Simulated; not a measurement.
CH₇ClSi₃, SMILES `[SiH3]C1(Cl)[SiH2][SiH2]1`, relaxed with RKS PBE-D4/def2-SVP from a rough embedded geometry. The force threshold is 0.03 eV/Å; the program also tests the step.

Charge 0, multiplicity 1.

Start:

```xyz
12

Si    0.360    1.198   -1.243
C    -0.020    0.407    0.460
Cl   -0.010    1.725    1.644
Si    1.132   -0.898    0.907
Si   -1.576   -0.485    0.411
H    -0.641    2.145   -1.636
H     1.718    1.794   -1.239
H     0.378    0.078   -2.280
H     1.357   -1.939   -0.208
H     1.029   -1.518    2.175
H    -1.705   -1.463   -0.702
H    -2.022   -1.044    1.711
```

| step | energy (eV) | largest force (eV/Å) | largest move (Å) |
| --- | --- | --- | --- |
| 1 | -37272.8429 | 1.987 | 0.000 |
| 2 | -37273.2871 | 0.894 | 0.195 |
| 3 | -37273.3660 | 0.057 | 0.105 |
| 4 | -37273.3689 | 0.073 | 0.036 |
| 5 | -37273.4019 | 0.426 | 0.196 |
| 6 | -37273.4570 | 0.886 | 0.200 |
| 7 | -37273.5315 | 0.737 | 0.130 |
| 8 | -37273.6132 | 0.331 | 0.180 |
| 9 | -37273.6854 | 0.263 | 0.195 |
| 10 | -37273.7766 | 0.248 | 0.195 |
| 11 | -37273.8552 | 0.311 | 0.195 |
| 12 | -37273.8734 | 0.504 | 0.196 |
| 13 (rejected) | -37273.8379 | 0.608 | 0.200 |
| 14 | -37273.9002 | 0.181 | 0.082 |
| 15 (rejected) | -37273.8986 | 0.175 | 0.100 |
| 16 | -37273.9053 | 0.018 | 0.050 |

End:

```xyz
12

Si    0.405    1.201   -1.286
C    -0.159    0.519    0.382
Cl    0.002    1.812    1.668
Si    0.461   -1.138    0.979
Si   -1.921   -0.385    0.486
H    -0.548    2.270   -1.746
H     1.783    1.794   -1.180
H     0.417    0.077   -2.288
H     1.046   -2.095   -0.009
H     1.119   -1.159    2.322
H    -1.562   -1.250   -0.754
H    -1.043   -1.644    1.427
```

Run time 22 s (4 threads of an Arm Neoverse V2 on a shared host); peak host memory 0.18 GiB.
